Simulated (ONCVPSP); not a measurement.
Pseudopotential generation for radon (Rn): ONCV, PBE, scalar-relativistic.

- Element: radon
- Generator: ONCVPSP 4.0.1
- Type: optimised norm-conserving Vanderbilt (ONCV)
- Functional: PBE
- Relativity: scalar-relativistic
- Frozen core: [Xe] 4f14 5d10
- Valence charge: 8
- Reference configuration: 6s2 6p6
- Partial waves: 6s: rc 1.30 bohr, ncon 4, nbas 8, qcut 5.1 1/bohr, 3 projectors, debl 1.7 Ha; 6p: rc 1.30 bohr, ncon 4, nbas 8, qcut 5.2 1/bohr, local; d scattering state at 0.31 Ha: rc 1.50 bohr, ncon 5, nbas 9, qcut 5.5 1/bohr, 2 projectors, debl 2.4 Ha
- Local potential: the p channel
- Core correction: Teter function, fcfact 2, rcfact 1.7

(1) Is a potential produced?

## Answers

(1) No. ONCVPSP 4.0.1 stopped with "optimize: ERROR ps0norm > uunorm, code will stop": the continuity conditions at rc already need more norm inside rc than the all-electron wave has, so norm conservation cannot be met. It happened in the s channel.

Cost: the ONCVPSP run behind this lasted 0.43 s of wall time on one thread (processor not recorded).
